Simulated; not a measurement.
Reactions of CH₃Cl₂OSc (`C[O][Sc]([Cl])[Cl]`).

Calculated with an electronic-structure code (gas phase, PBE0-D4/def2-TZVP geometries, no zero-point term in ΔE). CCSD(T)/CBS adds triple-zeta CCSD(T) − MP2 to the extrapolated MP2 energy (def2 sets, frozen cores). This one scheme is used for every species. Functionals use def2-TZVPP. Triplets are unrestricted, without spin–orbit coupling. For Sc outer-core shells are correlated without core-valence functions, which leaves a few kJ/mol of doubt a bond. Scalar relativity is left out up to krypton. Each species was taken in one conformer, which may not be the lowest.

```json
{"reaction": "`C[O][Sc]([Cl])[Cl]` + `OB[SiH3]` → `CB(O)[SiH3]` + `[OH][Sc]([Cl])[Cl]`", "PBE0-D4 (kJ/mol)": "-99", "CCSD(T)/CBS(def2) (kJ/mol)": "-97"}
{"reaction": "`C[O][Sc]([Cl])[Cl]` + H–F → `[F][Sc]([Cl])[Cl]` + CH₃OH", "PBE0-D4 (kJ/mol)": "-33", "CCSD(T)/CBS(def2) (kJ/mol)": "-22"}
{"reaction": "`C[O][Sc]([Cl])[Cl]` + NH₃ → `[NH2][Sc]([Cl])[Cl]` + CH₃OH", "PBE0-D4 (kJ/mol)": "78", "CCSD(T)/CBS(def2) (kJ/mol)": "83"}
{"reaction": "`C[O][Sc]([Cl])[Cl]` + HCl → `[Cl][Sc]([Cl])[Cl]` + CH₃OH", "PBE0-D4 (kJ/mol)": "-22", "CCSD(T)/CBS(def2) (kJ/mol)": "-16"}
{"reaction": "`C[O][Sc]([Cl])[Cl]` + CH₄ → `[CH3][Sc]([Cl])[Cl]` + CH₃OH", "PBE0-D4 (kJ/mol)": "211", "CCSD(T)/CBS(def2) (kJ/mol)": "215"}
{"reaction": "`C[O][Sc]([Cl])[Cl]` + H₂O → `[OH][Sc]([Cl])[Cl]` + CH₃OH", "PBE0-D4 (kJ/mol)": "12", "CCSD(T)/CBS(def2) (kJ/mol)": "16"}
{"reaction": "`C[O][Sc]([Cl])[Cl]` + `O[SiH3]` → `[SiH3][O][Sc]([Cl])[Cl]` + CH₃OH", "PBE0-D4 (kJ/mol)": "-10", "CCSD(T)/CBS(def2) (kJ/mol)": "-13"}
{"reaction": "`C[O][Sc]([Cl])[Cl]` + `[SiH3][SiH]1[CH2][AlH]1` → `C[C@@H]1[AlH][Si@H]1[SiH3]` + `[OH][Sc]([Cl])[Cl]`", "PBE0-D4 (kJ/mol)": "-32", "CCSD(T)/CBS(def2) (kJ/mol)": "-32"}
{"reaction": "`C[O][Sc]([Cl])[Cl]` → `[CH2]` (triplet) + `[OH][Sc]([Cl])[Cl]`", "PBE0-D4 (kJ/mol)": "390", "CCSD(T)/CBS(def2) (kJ/mol)": "391"}
{"reaction": "`C[O][Sc]([Cl])[Cl]` + `NC(N)N` → `[NH2][Sc]([Cl])[Cl]` + `COC(N)N`", "PBE0-D4 (kJ/mol)": "56", "CCSD(T)/CBS(def2) (kJ/mol)": "60"}
```

Largest T1 diagnostic: 0.015, for `[F][Sc]([Cl])[Cl]`.

Wall times of runs on species here (2 to 14 atoms): PBE0-D4/def2-TZVPP single point (21 runs), 0.15 to 5.5 s each; PBE0-D4/def2-TZVP relaxation (21 runs), 0.65 to 63 s each; CCSD(T)/def2-TZVPP single point (21 runs), 0.25 s to 7.2 min each; PBE0-D4/def2-TZVP vibrational analysis (19 runs), 0.8 s to 3.8 min each. They ran on 2 to 4 threads of various AMD EPYC, Arm Neoverse and Intel Xeon processors (where recorded). Some hosts were shared with other jobs. The program was a development build.
